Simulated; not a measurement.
The numbers below are computed, except where a source is named.
All-electron atom: Ta3+ in [Kr] 4d10 4f14 5s1 5p6 5d2 6p1 (not the ground configuration). Code: a radial shooting solver on a logarithmic mesh with Libxc functionals. Model: scalar-relativistic Kohn-Sham, BLYP, spin-polarised, spherical densities, point nucleus; open shells are filled with parallel spins first (spin-orbit coupling, left out, can overturn this in heavy ions).

Radial electron density D(r) = 4 pi r^2 rho(r):

| r (bohr) | D(r) (e/bohr) | spin D(r) |
|---|---|---|
| 0.00171 | 16.22 | 0.00865 |
| 0.002299 | 24.53 | 0.0129 |
| 0.003116 | 36.37 | 0.0187 |
| 0.004223 | 51.68 | 0.0255 |
| 0.005723 | 69.36 | 0.0321 |
| 0.007757 | 86.33 | 0.0356 |
| 0.01051 | 97.61 | 0.0323 |
| 0.01425 | 98.84 | 0.0203 |
| 0.01931 | 91.87 | 0.00697 |
| 0.02596 | 88.68 | 0.0125 |
| 0.03518 | 102.7 | 0.0556 |
| 0.04768 | 127.3 | 0.110 |
| 0.06462 | 131.2 | 0.110 |
| 0.08758 | 108.9 | 0.0969 |
| 0.1187 | 106.5 | 0.223 |
| 0.1609 | 121.9 | 0.241 |
| 0.218 | 92.85 | -0.0383 |
| 0.2931 | 61.53 | 0.245 |
| 0.3972 | 72.27 | 0.563 |
| 0.5384 | 60.91 | -0.00216 |
| 0.7296 | 30.44 | 0.755 |
| 0.9889 | 16.54 | 2.25 |
| 1.34 | 9.494 | 2.21 |
| 1.816 | 3.597 | 1.41 |
| 2.462 | 1.195 | 0.912 |
| 3.309 | 0.5105 | 0.497 |
| 4.485 | 0.1275 | 0.127 |
| 6.079 | 0.01031 | 0.0103 |
| 8.238 | 0.0001782 | 0.000178 |

D(r) has 4 maxima, at r = 0.0126, 0.0573, 0.160, 0.427 bohr, and minima at 0.0244, 0.104, 0.303 bohr, inside which lie 1.91, 11.05, 29.89 electrons.

The calculation behind this took 0.38 s of wall time on one thread (processor not recorded).
